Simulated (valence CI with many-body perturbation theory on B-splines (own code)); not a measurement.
## The 73-electron sequence from W+ to Og45+

Level of theory: relativistic CI+MBPT: five valence electrons over a frozen Dirac-Fock core [Xe] 4f14, a basis of 7 s, 7 p, 8 d, 6 f, 4 g, 1 h functions for each j, with the one-electron correlation potential Σ1, the two-electron term Σ2, the three-electron term Σ3, Breit, model QED; selected CI, second order for the rest, scaled by the run's own slope (own B-spline code, finite nucleus). Basis and details of the method differ along the sequence, and some ions are missing.

Excitation energies in eV above the lowest level of each ion. Labels name the leading LS component, so a column can jump where levels mix; a blank means that no level of the computed list carries the label, and where several do, the lowest of them is shown. The ionisation energies from NIST are mostly theoretical or semi-empirical. By estimate, terms of the open shell hold to 2 to 4 % up to charges of about 25 and to about 1 % beyond; near the neutral end and where shells cross, configurations can be misplaced by 0.1 to 0.6 eV.

```csv
Ion,Lowest level,IE (eV),"IE, NIST (eV)",5d⁵ ⁶S_5/2,5d⁵ ⁴G_7/2,5d⁵ ²D_5/2,5d⁵ ⁴G_11/2,5d⁵ ²F_7/2,5d⁵ ²D_3/2,5d⁵ ⁴D_1/2
W+,5d⁴6s ⁶D_1/2,15.606,16.37 ± 0.15,0.8028,,,,,,
Os3+,5d⁵ ⁶S_5/2,41.542,41 ± 1.7,0,2.537,,2.677,4.108,5.202,3.629
Pt5+,5d⁵ ⁶S_5/2,75.185,75 ± 2,0,3.078,4.447,3.279,5.010,6.847,4.863
Hg7+,5d⁵ ⁶S_5/2,114.67,113.9 ± 2.1,0,3.562,5.352,3.835,5.886,6.154,6.088
Pb9+,5d⁵ ⁶S_5/2,159.55,158 ± 2.2,0,4.119,6.396,4.461,10.42,7.302,7.500
At12+,5d⁵ ⁶S_5/2,236.55,236 ± 3,0,5.259,8.505,5.695,7.546,9.305,10.18
Fr14+,5d⁵ ⁴P_5/2,294.12,293 ± 3,4.047,6.268,10.37,6.758,8.774,10.88,12.40
Ac16+,5d⁵ ⁴P_5/2,356.54,355 ± 3,5.088,7.480,12.62,8.020,10.19,12.65,14.98
Pa18+,5d⁵ ⁴P_5/2,423.73,423 ± 3,6.362,8.898,15.29,,11.80,14.61,17.95
Bk24+,5d⁵ ⁴P_5/2,653.31,652 ± 4,11.55,14.44,16.80,,17.91,21.69,29.33
Es26+,5d⁵ ⁴P_5/2,739.05,738 ± 4,13.75,16.75,19.28,,20.40,24.48,34.03
Md28+,5d⁵ ²D_5/2,829.34,828 ± 4,16.21,19.32,0,38.12,23.16,27.52,39.24
Lr30+,5d⁵ ²D_5/2,924.17,922 ± 4,18.93,22.15,0,43.79,26.17,30.82,44.97
Db32+,5d⁵ ²D_5/2,1023.5,1022 ± 4,21.95,25.27,0,50.04,29.47,34.40,51.28
Bh34+,5d⁵ ²D_5/2,1127.4,1126 ± 5,25.26,28.69,0,56.88,33.07,38.27,58.19
Mt36+,5d⁵ ²D_5/2,1235.8,1234 ± 5,28.90,32.43,0,64.36,36.99,42.45,65.74
Rg38+,5d⁵ ²D_5/2,1348.6,,32.87,36.51,0,72.51,41.25,46.96,73.96
Fl41+,5d⁵ ²D_5/2,1526.3,,39.51,43.30,0,86.10,48.31,54.40,87.64
Lv43+,5d⁵ ²D_5/2,1650.4,,44.40,48.30,0,96.10,53.48,59.84,97.71
Og45+,5d⁵ ²D_5/2,1778.9,,49.71,53.71,0,106.9,59.07,65.67,108.6
```

Problem. Does the computed ground configuration or its J change in this range?

Solution. Yes, from 5d⁴6s ⁶D_1/2 in W+ to 5d⁵ ⁶S_5/2 in Os3+.

Shares of the ionisation energy in eV, for some of the ions:

```tsv
Ion	Σ1	Σ2	Σ3	Breit	QED
W+	0.492	-0.206	-0.0719	-0.00368	-0.0175
Pt5+	1.27	1.11	-0.0271	0.0432	0.00354
Pb9+	1.55	1.46	-0.0126	0.0337	0.00780
Fr14+	1.79	1.77	0.0305	-0.0261	0.0167
Pa18+	1.93	1.96	0.0445	-0.0879	0.0230
Es26+	2.13	2.25	0.0309	-0.253	0.0332
Lr30+	2.21	2.37	0.00682	-0.364	0.0370
Bh34+	2.28	2.49	-0.0148	-0.496	0.0394
Rg38+	2.34	2.60	-0.0376	-0.655	0.0397
Lv43+	2.41	2.73	-0.0575	-0.894	0.0357
```

Cost: 20 timed runs behind this needed 4.3 to 14 min of wall time each (median 5.8 min), on one thread of various AMD EPYC, Arm Neoverse and Intel Xeon processors. The hosts were shared with other jobs, which can slow a run.
